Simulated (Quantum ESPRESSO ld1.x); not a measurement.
All-electron atom: Am II in [Rn] 5f7 7s1. Method: scalar-relativistic Kohn-Sham, LDA (Slater exchange, VWN5 correlation), spin-polarised, spherical densities, point nucleus; open shells are filled with parallel spins first; computed with ld1.x of Quantum ESPRESSO 7.5.

Normalised radial functions P(r) = r R(r), r in bohr:

```
   r/bohr * 5f up, o 7s down (the largest magnitude, 0.924, reaches the edge; | marks zero, & curves that meet)
 0.001204                             *o
 0.001413                             *o
 0.001672                             *o
 0.001978                             *o
 0.002321                             *o
 0.002745                             *o
 0.003222                             *o
 0.003811                             *o
 0.004472                             *o
  0.00529                             *o
 0.006258                             *o
 0.007344                             *o
 0.008687                             *o
  0.01019                             *o
  0.01206                             &
  0.01415                             &
  0.01674                             &
   0.0198                            o*
  0.02324                            o*
  0.02749                           o *
  0.03226                           o *
  0.03816                           o *
  0.04479                           o |*
  0.05298                            o|*
  0.06267                             o *
  0.07354                             |o *
    0.087                             | o *
   0.1021                             |  o  *
   0.1208                             | o     *
   0.1417                             |o        *
   0.1676                            o|           *
   0.1983                          o  |            *
   0.2327                         o   |             *
   0.2753                          o  |           *
   0.3231                            o|        *
   0.3822                             | o*
   0.4485                         *   |    o
   0.5305                 *           |    o
   0.6276          *                  |  o
   0.7365     *                      o|
   0.8712  *                     o    |
    1.022  *                  o       |
    1.209    *                o       |
    1.419       *                o    |
    1.679           *                 o
    1.986               *             |      o
    2.331                   *         |           o
    2.757                      *      |               o
    3.235                        *    |                o
    3.827                          *  |                o
    4.491                           * |             o
    5.313                            *|         o
    6.285                             *     o
    7.375                             *   o
    8.724                             * o
    10.24                             *o
    12.11                             &
    14.21                             &
    16.81                             &
```

5f up: eigenvalue -10.148 eV, 1 radial node at r = 0.410 bohr, <r> = 1.33 bohr, 90 % of the charge inside 2.17 bohr. 7s down (empty): eigenvalue -8.498 eV, 6 radial nodes at r = 0.0145, 0.0600, 0.154, 0.337, 0.712, 1.66 bohr, <r> = 3.78 bohr, 90 % of the charge inside 5.49 bohr.

The run behind this took 1.2 s (wall time) on one thread (processor not recorded).
